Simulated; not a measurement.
Values are calculated unless marked as measured or tabulated.
Ionisation ladder of bromine, from Br to Br3+. Each ion is in the ground configuration listed by NIST, and IE = E(next ion) - E(this ion). Code: a radial shooting solver on a logarithmic mesh with Libxc functionals. Model: Dirac Kohn-Sham, PBEsol, spin-unpolarised, spherical densities, finite nucleus; open shells are shared between the two j in proportion to 2j + 1; Fermi nuclear charge, rms radius 4.1629 fm.

species      configuration  E (hartree)  IE, Delta-SCF (eV)  -e(HOMO) (eV)   HOMO  <r> HOMO (bohr)  IE, NIST (eV)  kind  error (eV)
Br       [Ar] 3d10 4s2 4p5  -2604.84687              12.559          7.693  4p3/2             2.12         11.814  exp.      +0.746
Br+      [Ar] 3d10 4s2 4p4  -2604.38532              22.778         17.287  4p3/2             1.97         21.591  exp.      +1.187
Br2+     [Ar] 3d10 4s2 4p3  -2603.54825              34.017         28.028  4p3/2             1.86          34.87  exp.      -0.854
Br3+     [Ar] 3d10 4s2 4p2  -2602.29815              46.075         39.678  4p3/2             1.77          47.78  exp.      -1.707

Reference values: NIST Atomic Spectra Database (measured). Errors are taken from the NIST values before rounding. The ionisation energy per charge of the ion left behind rises most, in proportion, at Br3+ ([Ar] 3d10 4s2 4p2), from 11.339 to 11.519 eV. Against the entries that are not theoretical the mean signed error is +1.4 % and the largest +6.3 %. Spin polarisation and multiplet splitting are left out, so open shells lie too high by an amount that depends on their filling. Sharing an open shell by 2j + 1 raises it above the true ground level by a part of the spin-orbit splitting, which enters the differences from NIST.

Beside tabulated values, note that spin-unpolarised runs miss the spin-polarisation part of the exchange energy of open shells.

Cost: 5 timed runs behind this needed 0.13 to 3.6 s of wall time each (median 0.15 s), on one thread (processor not recorded).
